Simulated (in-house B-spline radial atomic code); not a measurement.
A radial electron density 4πr²n(r) was computed for an atom or ion in its tabulated ground configuration with a B-spline radial code for spherical atoms; method: Dirac-Kohn-Sham BLYP, spherical fractional occupations. Columns: r (bohr), 4πr²n(r) (electrons per bohr), bar.

```
0.000471    4.107 #
0.000587    5.761 ##
0.000731    8.024 ##
 0.00091    11.09 ###
 0.00113    15.16 ####
 0.00141    20.67 ######
 0.00176    27.86 ########
 0.00219    36.86 ###########
 0.00273    48.04 ##############
  0.0034    61.18 ##################
 0.00423    75.79 ######################
 0.00527    90.98 ##########################
 0.00656    104.9 ##############################
 0.00817    115.4 #################################
  0.0102    120.4 ##################################
  0.0127    118.8 ##################################
  0.0158    112.7 ################################
  0.0197      107 ###############################
  0.0245    108.7 ###############################
  0.0305    121.6 ###################################
   0.038    141.1 ########################################
  0.0473    153.6 ############################################
  0.0589    147.7 ##########################################
  0.0734    129.6 #####################################
  0.0914    122.2 ###################################
   0.114    135.8 #######################################
   0.142    144.7 #########################################
   0.176    122.6 ###################################
    0.22    88.67 #########################
   0.274    84.67 ########################
   0.341    96.99 ############################
   0.425    85.31 ########################
   0.529    53.92 ###############
   0.659    32.57 #########
    0.82    25.96 #######
    1.02    21.21 ######
    1.27    13.94 ####
    1.58    7.374 ##
    1.97    3.225 #
    2.46    1.142 
    3.06     0.31 
    3.81  0.05544 
    4.75 0.005437 
    5.91 0.0002577 
    7.36 4.782e-06
```

Task: Which atom or ion is it?
A. At4+
B. Hg3+
C. Pb4+
D. Pb3+

Result: D. The area under the curve, ∫4πr²n dr = ∫r·4πr²n d(ln r) on this logarithmic grid, is 79 electrons, which only this option has. The configuration is [Xe] 4f14 5d10 6s1.

Timing: the calculation behind this took 2.2 s of wall time on one thread (processor not recorded).
